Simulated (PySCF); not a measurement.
Orbital picture of AcBe

M06 at R = 3.049 Å; basis Ac ANO-RCC-VDZP, Be ANO-RCC-VDZP; spin-free X2C with a Gaussian nucleus; PySCF 2.14. State: doublet, about 0.0 electrons in the 5f shell (Mulliken). Only the outer orbitals are listed, counted within each symmetry.

```csv
spin,orbital,occ.,ε (eV),on Ac (%),main shells (%)
α,15σ,1,-42.34,100,100 Ac s
α,16σ,1,-21.85,99,99 Ac p
α,9π,1,-21.81,100,100 Ac p
α,9π,1,-21.78,100,100 Ac p
α,17σ,1,-7.00,26,"72 Be s, 15 Ac s"
α,18σ,1,-4.23,87,"73 Ac s, 8 Be s"
α,10π,1,-3.64,69,"65 Ac d, 31 Be p"
α,10π,0,-2.31,74,"70 Ac d, 26 Be p"
α,19σ,0,-2.10,63,"55 Ac d, 29 Be p"
α,5δ,0,-1.70,100,100 Ac d
β,15σ,1,-42.22,100,100 Ac s
β,9π,1,-21.75,100,100 Ac p
β,16σ,1,-21.54,99,99 Ac p
β,9π,1,-21.49,100,100 Ac p
β,17σ,1,-6.64,27,"71 Be s, 17 Ac s"
β,18σ,1,-4.19,86,"72 Ac s, 10 Be s"
β,10π,0,-2.17,77,"73 Ac d, 23 Be p"
β,19σ,0,-1.98,70,"58 Ac d, 25 Be p, 11 Ac p"
β,10π,0,-1.95,72,"68 Ac d, 28 Be p"
```

Problem. Which are the highest filled and the lowest empty level, where do they sit, and how wide is the gap?

Solution. Highest filled α 10π at -3.64 eV (in %: 65 Ac d, 31 Be p); lowest empty α 10π at -2.31 eV (in %: 70 Ac d, 26 Be p); the gap at M06 is 1.33 eV. Both belong to one degenerate shell, split only by its one-sided filling, so this is no excitation gap.

The bond order (Mayer) is 1.27. The ⟨S²⟩ is 0.752. The charge on Ac (Mulliken, basis-dependent) is 0.07. The charge on Ac (Löwdin, basis-dependent) is 0.08 and the dipole moment (positive dipole means Ac(−)Be(+)) is -0.82 D.

These are scalar-relativistic numbers at best; spin–orbit coupling would shift them, the dissociation energy most. The state is the lowest single determinant that the PBE0 search found; with open d or f shells the true ground state can be another one.
